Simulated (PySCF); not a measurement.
From computed data to an observable: chemical shift, span and skew from a shielding tensor

Ga(H)(OH)2(PH3) (GaH₆O₂P), SMILES P.[OH][GaH][OH] (of its parts, which are bonded in the computed structure), neutral, multiplicity 1. Atoms are numbered in the order given.

```xyz
10

Ga     0.4260     0.6001     0.2092
H      1.9750     0.7199    -0.0084
O     -0.4217     0.6436     1.8200
H      0.2098     0.6415     2.5614
O     -0.7246     1.0476    -1.1411
H     -1.6029     1.2397    -0.7623
P     -0.2001    -1.8442    -0.6989
H     -0.0835    -1.8804    -2.1230
H     -1.6237    -1.9560    -0.6370
H      0.0899    -3.2349    -0.4641
```

The structure is a stationary point at PBE-D3(BJ)/def2-SVP. The structure was generated by enumeration; whether it is a known compound was not checked. The values are those of a single conformer.

GIAO shieldings from HF/pcSseg-1 in PySCF, non-relativistic, no solvent. The symmetric part of the tensor of P7 has the principal values 540.4, 543.0, 562.5 ppm. The same nucleus in PH3 has σ = 598.4 ppm at this level (PySCF, at its B3LYP-D3(BJ)/def2-TZVP geometry).

Work out the isotropic shielding, the ³¹P shift against PH3, the span and the skew.


σ(iso) = (σ11 + σ22 + σ33)/3 = 548.6 ppm. δ = σ(ref) − σ(iso) = 598.4 − (548.6) = 49.8 ppm.
Span Ω = σ33 − σ11 = 22.1 ppm. Skew κ = 3(σ(iso) − σ22)/Ω = 0.76. Tumbling in solution averages the tensor to δ; in a static solid the shielding alone would spread this spin-1/2 line over Ω.
